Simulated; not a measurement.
Stretching the Si3–H4 bond in H4PbSi (SMILES [SiH3][PbH]) (multiplicity 1 held, fragments rigid). Energies count from the point at 1.489 Å.
Geometry at that point (charge 0, multiplicity 1):
```xyz
6

Pb     0.0126     0.3548     0.3307
H     -0.4305     1.4750    -1.0801
Si    -0.0332    -1.7270    -1.4655
H      0.9531    -1.4987    -2.5576
H     -1.3757    -1.8428    -2.0994
H      0.2809    -3.0511    -0.8638
```

R- and RO- levels are restricted; in cc, def2 and unpolarised 6-31G sets they are followed outwards from rest. Unrestricted levels (U-) break spin symmetry where that is lower. Active spaces are followed from a long bond inwards. Levels need not reach the same state.

Frozen-core correlation. Filled d and f shells under p-block atoms count as core.

Codes used: unnamed code (Gaussian orbitals). Values without a source in brackets are computed. In def2 rows elements past Kr take small-core potentials, without spin–orbit coupling.

| level | energy at R = 4.765 Å (eV) |
|---|---|
| U-HF/def2-SVP | 2.934 |
| R-MP2/def2-SVP | 4.955 |
| U-MP2/def2-SVP | 3.530 |
| R-SCS-MP2/def2-SVP | 4.634 |
| U-SCS-MP2/def2-SVP | 3.639 |
| R-CCSDT/def2-SVP | 3.587 |
| CASSCF(2,2)/def2-SVP | (withheld) |
| FIC-NEVPT4(SD) on CASSCF(2,2)/def2-SVP | 3.605 |
| FIC-MRCISD+Q on CASSCF(2,2)/def2-SVP | 3.628 |

Question: Some entries are withheld; supply them.

Answer: 
- CASSCF(2,2)/def2-SVP, energy at R = 4.765 Å (eV): 3.421

Doubts at one or more of the structures used: a spin-contaminated determinant (U-HF/def2-SVP, U-MP2/def2-SVP, U-SCS-MP2/def2-SVP); a restricted determinant that unrestricted orbitals would lower (R-MP2/def2-SVP, R-SCS-MP2/def2-SVP, R-CCSDT/def2-SVP); other coupled-cluster roots lie near (R-CCSDT/def2-SVP); T1 above 0.05 (R-CCSDT/def2-SVP).

The program is an electronic-structure code.
